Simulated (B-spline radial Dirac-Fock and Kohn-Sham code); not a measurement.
**X-ray scattering factor of U⁸⁺**

System: U⁸⁺, configuration 1s2 2s2 2p6 3s2 3p6 3d10 4s2 4p6 4d10 4f14 5s2 5p6 5d10 6s2 6p4.

Calculated with a radial atomic solver, using configuration-average Dirac-Fock orbitals. f₀ is the Fourier transform of the spherical electron density, S the Waller-Hartree incoherent function, and s = sin θ/λ. The electron scattering factor follows from the Mott-Bethe formula f_e = 0.023934 Å⁻¹·(Z − f₀)/s².

```
s (Å⁻¹)      f₀       S  f_e (Å)
      0  84.000   0.000        –
   0.04  83.609   0.379  125.521
   0.05  83.391   0.587   82.415
   0.06  83.128   0.837   58.984
   0.07  82.820   1.125   44.839
   0.09  82.077   1.804   29.320
   0.11  81.178   2.599   21.405
   0.14  79.576   3.949   15.171
   0.17  77.727   5.413   11.820
   0.21  74.997   7.429    9.228
   0.26  71.366   9.918    7.305
   0.31  67.714  12.291    6.049
   0.39  62.185  15.784    4.692
   0.47  57.238  18.933    3.766
   0.58  51.339  22.910    2.893
   0.71  45.436  27.323    2.211
   0.88  39.112  32.586    1.635
   1.08  33.262  37.854    1.205
   1.32  27.742  42.820    0.883
   1.62  22.374  47.736    0.635
      2  17.716  53.017    0.444
   2.45  14.593  58.353    0.309
   3.01  12.262  63.567    0.211
```

f₀ starts at the number of electrons, 84, and has fallen to half at s ≈ 0.80 Å⁻¹. The sum of ⟨r²⟩ over the electrons is 33.41 bohr². For an ion f_e diverges as s goes to zero, because of the net charge.
